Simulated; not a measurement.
Reactions of CH9AlBNSi, SMILES `BC[SiH2][NH][AlH2]`.

Isolated molecules relaxed with PBE0-D4/def2-TZVP; ΔE leaves out vibrations. CCSD(T)/CBS is the MP2 limit (def2-TZVPP, def2-QZVPP) plus CCSD(T) − MP2 in def2-TZVPP, frozen cores. This one scheme is used for every species. DFT in def2-TZVPP. One conformer a species, not always the lowest.

```json
{"reaction": "`BC[SiH2][NH][AlH2]` + HCl → `[AlH2][NH][SiH2]Cl` + `BC`", "ωB97X-V (kcal/mol)": "-22.9", "CCSD(T)/CBS(def2) (kcal/mol)": "-22.2"}
{"reaction": "`BC[SiH2][NH][AlH2]` + H₂ → `[AlH2][NH][SiH3]` + `BC`", "ωB97X-V (kcal/mol)": "-1.2", "CCSD(T)/CBS(def2) (kcal/mol)": "0.1"}
{"reaction": "`BC[SiH2][NH][AlH2]` + `NC[SiH2]S[SiH3]` → `NC[SiH2][NH][AlH2]` + `BC[SiH2]S[SiH3]`", "ωB97X-V (kcal/mol)": "0.7", "CCSD(T)/CBS(def2) (kcal/mol)": "0.6"}
{"reaction": "`BC[SiH2][NH][AlH2]` + `CC` → `BC[SiH2]CC` + `[NH2][AlH2]`", "ωB97X-V (kcal/mol)": "14.9", "CCSD(T)/CBS(def2) (kcal/mol)": "15.3"}
{"reaction": "`BC[SiH2][NH][AlH2]` + `CC(N)F` → `BNC(C)F` + `C[SiH2][NH][AlH2]`", "ωB97X-V (kcal/mol)": "-28.6", "CCSD(T)/CBS(def2) (kcal/mol)": "-28.8"}
{"reaction": "`BC[SiH2][NH][AlH2]` + `C#CS` → `BSC#C` + `C[SiH2][NH][AlH2]`", "ωB97X-V (kcal/mol)": "-9.5", "CCSD(T)/CBS(def2) (kcal/mol)": "-10.3"}
{"reaction": "`BC[SiH2][NH][AlH2]` + `BO` → `BC[SiH2]BO` + `[NH2][AlH2]`", "ωB97X-V (kcal/mol)": "18.4", "CCSD(T)/CBS(def2) (kcal/mol)": "19.2"}
{"reaction": "`BC[SiH2][NH][AlH2]` + `BN=C=C` → `BC[SiH2]N=C=C` + `B[NH][AlH2]`", "ωB97X-V (kcal/mol)": "-3.9", "CCSD(T)/CBS(def2) (kcal/mol)": "-3.1"}
{"reaction": "`BC[SiH2][NH][AlH2]` + CH₄ → `BC[SiH3]` + `C[NH][AlH2]`", "ωB97X-V (kcal/mol)": "34.2", "CCSD(T)/CBS(def2) (kcal/mol)": "35.9"}
{"reaction": "`BC[SiH2][NH][AlH2]` + `N=C=O` → `BN=C=O` + `C[SiH2][NH][AlH2]`", "ωB97X-V (kcal/mol)": "-22.2", "CCSD(T)/CBS(def2) (kcal/mol)": "-21.7"}
```

Largest T1 diagnostic: 0.018, for `N=C=O`.

Wall times of runs on species here (2 to 16 atoms): PBE0-D4/def2-TZVPP single point (27 runs), 0.05 to 6 s each on 2 to 4 threads, plus one NVIDIA H100 GPU for one of the runs; PBE0-D4/def2-TZVP vibrational analysis (19 runs), 0.15 s to 2.6 min each on 2 to 4 threads. They ran on various AMD EPYC, Arm Neoverse and Intel Xeon processors (where recorded). Some hosts and some GPUs were shared, and the program was a development build.
